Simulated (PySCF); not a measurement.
**Computed vibrations of Pr(NC)3**

Pr(NC)3 (singlet in the valence; each metal's 4f electrons, 2 of them, lie in its core potential, out of spins and levels). PySCF 2.14.0, RKS PBE0, Pr lcecp-1-SVP with ECP48, N def2-SVP, C def2-SVP; non-relativistic Hamiltonian with scalar-relativistic core potentials where named; density fitting; no spin-orbit coupling. Central differences of gradients.

```xyz
7

Pr    0.0000    0.0000    0.0000
N     2.2960    0.0000    0.0000
C     3.4831    0.0000    0.0000
N    -1.1480    1.9884    0.0000
C    -1.7416    3.0164    0.0000
N    -1.1480   -1.9884    0.0000
C    -1.7415   -3.0165    0.0000
```

Run from Python with OMP_NUM_THREADS=2. Where DIIS fails, smearing, a level shift and second-order steps follow.
It took 53 s on 2 threads of Arm Neoverse V1, with other jobs on the host.

(1) What are the harmonic wavenumbers and infrared intensities?

(2) Is this a minimum?

An lcecp potential fixes the number of 4f electrons, so in runs with it no electron can move into or out of that shell.

Answers

(1) Modes are labelled in D3h; negative numbers are unstable modes, those under 60 cm⁻¹ near the noise; a finer grid moves soft modes by up to 10 cm⁻¹.
| cm⁻¹ | km/mol | symmetry |
| --- | --- | --- |
| -26 | – | a2'' |
| 51 | 9.8 | e' |
| 51 | 9.8 | e' |
| 98 | 3.3 | a2'' |
| 105 | 0.0 | e'' |
| 105 | 0.0 | e'' |
| 114 | 0.0 | a2' |
| 173 | 1.2 | e' |
| 173 | 1.2 | e' |
| 386 | 0.0 | a1' |
| 404 | 227.6 | e' |
| 404 | 227.6 | e' |
| 2128 | 784.9 | e' |
| 2128 | 784.9 | e' |
| 2149 | 0.0 | a1' |

(2) Probably not: 1 unstable, though so soft as to be near the noise; the lowest moves the atoms so:
```
Pr   0.00  0.00 -0.21
N    0.00  0.00  0.33
C    0.00  0.00  0.46
N    0.00  0.00  0.33
C    0.00  0.00  0.46
N    0.00  0.00  0.33
C    0.00  0.00  0.46
```
